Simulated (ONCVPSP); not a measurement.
**Plane-wave convergence, ONCV potential for N**

ONCVPSP 4.0.1 input, shortened (lines: element, Z, core and valence counts, functional; n l f; lmax; l rc ep ncon nbas qcut; lloc lpopt rc5 dvloc0; l nproj debl; icmod fcfact rcfact), PBE, scalar-relativistic:

```
  N 7.00    1    2        4      upf
    1    0    2.00
    2    0    2.00
    2    1    3.00
    2
    0    1.10    0.00    4    9    7.30
    1    1.70    0.00    4    9    8.20
    2    1.65    0.05    4    8    5.70
    0    5    1.10    0.00
    0    0    0.90
    1    2    2.10
    2    2    4.00
    3    3.00    1.40
```

For each optimised wave give the share of its norm inside rc, the residual kinetic energy above qcut (Ha) and the cutoffs (Ha) for errors of 10, 1, 0.1 and 0.01 mHa per electron.

| wave | norm inside rc | residual KE | 10 mHa | 1 mHa | 0.1 mHa | 0.01 mHa |
| --- | --- | --- | --- | --- | --- | --- |
| 2s | 0.413 | 3.1e-04 | 15.2 | 22.7 | 65.0 | 187.0 |
| 2p | 0.687 | 5.5e-07 | 16.5 | 21.9 | 26.2 | 29.5 |
| p projector 2 | 0.136 | 6.4e-06 | 18.3 | 24.4 | 28.8 | 33.4 |
| d projector 1 | 0.000 | 1.3e-08 | 0.0 | 0.2 | 0.6 | 2.8 |
| d projector 2 | 0.158 | 4.9e-03 | 14.2 | 20.7 | 83.0 | 107.7 |

The occupied waves need 23 Ha and 65 Ha for 1 and 0.1 mHa. Rows with under 1 % of the norm inside rc give no meaningful cutoff. 1 of 4 tests not solved or not reliable.

Cost: the ONCVPSP run behind this took 3 s of wall time on one thread (processor not recorded).
